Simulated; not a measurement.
All-electron atom: Cf33+ in [Kr] 4d10 4f14 5s2 5p3 (the NIST ground configuration).

Calculated with a radial shooting solver on a logarithmic mesh with Libxc functionals: scalar-relativistic Kohn-Sham, BLYP, spin-polarised, spherical densities, finite nucleus; open shells are filled with parallel spins first (spin-orbit coupling, left out, can overturn this in heavy ions); Fermi nuclear charge, rms radius 5.84 fm (estimated from 0.836 A^(1/3) + 0.57 fm).

Energy parts (Ry):
part                        energy
total                  -64836.4406
kinetic                 78569.7928
electron-nucleus      -161209.1924
Hartree                 18784.2652
exchange-correlation     -981.3063

Orbitals (lengths in bohr, moments of r in powers of bohr; <r^-3> diverges for s and p1/2):
orbital  occ.  eigenvalue (Ry)      <r^2>  <r^-3>
1s up       1        -10034.55  0.0002179       -
1s down     1        -10034.46  0.0002179       -
2s up       1        -1983.875   0.003226       -
2s down     1        -1983.827   0.003226       -
2p up       3        -1623.818   0.002989   62500
2p down     3        -1623.748   0.002989   62500
3s up       1        -565.0295    0.02064       -
3s down     1        -564.9726    0.02064       -
3p up       3        -466.4092    0.02270   15600
3p down     3        -466.3476    0.02270   15600
3d up       5        -389.1568    0.01898    1631
3d down     5        -389.0969    0.01898    1631
4s up       1        -200.7450    0.09274       -
4s down     1        -200.6453    0.09270       -
4p up       3        -168.2523     0.1093    4336
4p down     3        -168.1445     0.1092    4338
4d up       5        -138.6000     0.1167   423.0
4d down     5        -138.4788     0.1164   423.6
4f up       7        -108.5184     0.1079   98.96
4f down     7        -108.3953     0.1074   99.21
5s up       1        -95.05004     0.3363       -
5s down     1        -94.49173     0.3355       -
5p up       3        -83.13511     0.3998    1415
5p down     0        -82.53994     0.4004    1418

The highest occupied level is 5p up at -1131.1 eV. Spin moment in Bohr magnetons: 3. Summed over all electrons, <r^2> = 5.777 bohr^2, which gives a Langevin (diamagnetic) susceptibility term of -4.58 x 10^-6 cm^3/mol.

Run time: the run behind this took 0.25 s of wall time on one thread (processor not recorded).
